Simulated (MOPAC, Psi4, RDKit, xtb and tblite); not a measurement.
Torsional profile of SMILES CC/C=C\OC. Scanned: dihedral C1–C2–C3–C4; all other coordinates were relaxed at GFN2-xTB. Points at φ and −φ are mirror images.

Geometry of the scan point at -75° (Å):
```
16

C     -2.4843     0.3560     0.2328
C     -1.3678     0.1835    -0.7986
C     -0.4417    -0.9329    -0.4181
C      0.4639    -0.8360     0.5468
O      0.6565     0.3137     1.2576
C      1.7590     0.3094     2.1275
H     -3.0706    -0.5567     0.3175
H     -3.1470     1.1687    -0.0563
H     -2.0543     0.5841     1.2041
H     -1.8003    -0.0136    -1.7807
H     -0.7990     1.1147    -0.8495
H     -0.5576    -1.8818    -0.9168
H      1.1044    -1.6703     0.8135
H      1.7472     1.2667     2.6461
H      1.6870    -0.5007     2.8622
H      2.7024     0.2082     1.5788
```

Levels: GFN2-xTB (xtb and tblite); MMFF94 // GFN2-xTB (RDKit); PBE/def2-TZVP // GFN2-xTB (Psi4); PBE-D3(BJ)/def2-TZVP // GFN2-xTB (Psi4); UFF // GFN2-xTB (RDKit); AM1, restricted, heats of formation // GFN2-xTB (MOPAC); PM6, restricted, heats of formation // GFN2-xTB (MOPAC).

Least-squares fit of E(φ) = a0 + Σ (a_n cos nφ + b_n sin nφ), n = 1 to 4, to the 24 scan points, in kcal/mol above the lowest point of each profile (levels whose profile four harmonics don't fit are not listed):

| method | a0 | a1 | b1 | a2 | b2 | a3 | b3 | a4 | b4 | rms of fit |
|---|---|---|---|---|---|---|---|---|---|---|
| GFN2-xTB | 0.83 | 0.85 | 0.00 | 0.51 | 0.00 | -0.16 | 0.00 | 0.02 | 0.00 | 0.04 |
| MMFF94 | 1.41 | 0.79 | 0.00 | 0.47 | 0.00 | -0.91 | 0.00 | -0.20 | 0.00 | 0.09 |
| PBE/def2-TZVP | 1.04 | 1.20 | 0.00 | 0.64 | 0.00 | -0.15 | 0.00 | 0.00 | 0.00 | 0.05 |
| PBE-D3(BJ)/def2-TZVP | 0.91 | 1.01 | 0.00 | 0.65 | 0.00 | -0.12 | 0.00 | 0.00 | 0.00 | 0.06 |
| UFF | 2.90 | 2.87 | 0.00 | 1.87 | 0.00 | 1.45 | 0.00 | -0.23 | 0.00 | 0.37 |
| AM1 | 1.06 | 1.30 | 0.00 | 0.21 | 0.00 | -0.04 | 0.00 | 0.02 | 0.00 | 0.05 |
| PM6 | 0.94 | 1.12 | 0.00 | 0.27 | 0.00 | 0.14 | 0.00 | 0.05 | 0.00 | 0.03 |
